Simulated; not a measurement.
Results of a calculation; reference values are marked as such.
Species: Fm4+. Configuration: [Rn] 5f10. Code: a radial shooting solver on a logarithmic mesh with Libxc functionals. Model: Dirac Kohn-Sham, BLYP, spin-unpolarised, spherical densities, finite nucleus; open shells are shared between the two j in proportion to 2j + 1; Fermi nuclear charge, rms radius 5.89 fm (estimated from 0.836 A^(1/3) + 0.57 fm).

Normalised radial functions P(r) = r R(r) (large component), r in bohr:

| r | 5d5/2 |
|---|---|
| 0.002269 | 0.0002 |
| 0.002642 | 0.0004 |
| 0.003075 | 0.0006 |
| 0.00358 | 0.0009 |
| 0.004168 | 0.0013 |
| 0.004852 | 0.0020 |
| 0.005649 | 0.0031 |
| 0.006576 | 0.0046 |
| 0.007656 | 0.0069 |
| 0.008912 | 0.0104 |
| 0.01038 | 0.0154 |
| 0.01208 | 0.0226 |
| 0.01406 | 0.0330 |
| 0.01637 | 0.0477 |
| 0.01891 | 0.0667 |
| 0.02201 | 0.0939 |
| 0.02562 | 0.1299 |
| 0.02983 | 0.1763 |
| 0.03472 | 0.2338 |
| 0.04042 | 0.3017 |
| 0.04706 | 0.3766 |
| 0.05479 | 0.4516 |
| 0.06378 | 0.5152 |
| 0.07425 | 0.5512 |
| 0.08644 | 0.5398 |
| 0.1006 | 0.4619 |
| 0.1171 | 0.3050 |
| 0.1364 | 0.0721 |
| 0.1588 | -0.2113 |
| 0.1848 | -0.4942 |
| 0.2135 | -0.6981 |
| 0.2485 | -0.7757 |
| 0.2893 | -0.6617 |
| 0.3368 | -0.3497 |
| 0.3921 | 0.1090 |
| 0.4564 | 0.6141 |
| 0.5314 | 1.0455 |
| 0.6186 | 1.3042 |
| 0.7201 | 1.3475 |
| 0.8383 | 1.2018 |
| 0.976 | 0.9414 |
| 1.136 | 0.6520 |
| 1.323 | 0.3991 |
| 1.54 | 0.2147 |
| 1.793 | 0.1004 |
| 2.087 | 0.0401 |
| 2.41 | 0.0143 |
| 2.806 | 0.0040 |
| 3.266 | 0.0009 |
| 3.803 | 0.0001 |
| 4.427 | 0.0000 |
| 5.153 | 0.0000 |
| 5.999 | 0.0000 |
| 6.984 | 0.0000 |

5d5/2: eigenvalue -178.26 eV, 2 radial nodes at r = 0.142, 0.379 bohr, <r> = 0.752 bohr, 90 % of the charge inside 1.09 bohr.

The run behind this took 0.22 s of wall time on one thread (processor not recorded).
